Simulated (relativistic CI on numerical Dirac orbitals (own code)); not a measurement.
**Sensitivity of the levels of Ra38+ to α and to the nuclear radius**

Computed by Dirac-Coulomb-Breit CI, KLI orbitals optimised for each configuration, derivatives by finite differences, unscaled Slater integrals, QED left out (own radial code, finite nucleus).

CI space (outside the closed core [Ar] 3d10 4p6 4d10): 4s²4f⁴, 4s²4f³5s, 4s²4f³5p, 4s²4f²5s², 4s²4f²5s5p, 4s4f³5s², 4f⁴5s². Levels of other configurations are missing.

With x = (α/α₀)² − 1 an excitation energy changes as ω = ω₀ + qx; K = 2q/ω₀ is the relative enhancement. Terms are leading LS components, so labels can repeat. The field-shift factor is F = δν/δ⟨r²⟩ for the transition from the lowest level.

Lowest level 4s²4f⁴ ⁵I4.

```tsv
Level	ω₀ (cm⁻¹)	q (cm⁻¹)	F (GHz/fm²)
4s²4f⁴ ³F2	48559.4	-8957	0.22
4s²4f⁴ ⁵I5	59685.7	74020	5.88
4s²4f⁴ ⁵I6	91081.2	86360	7.27
4s²4f⁴ ⁵I4	92200.5	60080	5.52
4s²4f⁴ ⁵F1	98052.3	69570	6.2
4s²4f⁴ ³K7	103579.1	76470	6.87
4s²4f⁴ ³G3	110060.2	69190	6.41
4s²4f⁴ ³K8	111123.1	69230	6.56
4s²4f⁴ ⁵G2	114051.0	68170	6.41
4s²4f⁴ ⁵G3	119008.0	69630	6.58
4s²4f⁴ ⁵S2	124581.0	77470	7.2
4s²4f⁴ ³P0	135125.8	1805	2.44
4s²4f⁴ ³G5	139686.9	80180	7.68
4s²4f⁴ ³K6	150161.6	134100	11.4
4s²4f⁴ ⁵F4	159413.1	101500	9.38
4s²4f⁴ ⁵I7	163395.2	147000	12.5
4s²4f⁴ ³M8	173664.0	147600	12.8
4s²4f⁴ ⁵G4	184843.3	138100	12.2
4s²4f⁴ ⁵D1	186798.1	76940	8.23
4s²4f⁴ ³F4	188672.4	90200	9.16
4s²4f⁴ ⁵F2	189047.1	142700	12.6
4s²4f⁴ ³G3	191284.7	144800	12.8
4s²4f⁴ ⁵G5	192485.7	126600	11.6
```

At this charge energies of transitions that change n are usually good to better than 1 %, and those within a shell (Δn = 0) to a few per cent. Terms inside the open d or f shell come out 10 to 20 % too wide with unscaled integrals.

Which transition from the lowest level has the largest |K|?

4s²4f⁴ ⁵I5 at 59685.7 cm⁻¹, K = 2.48.
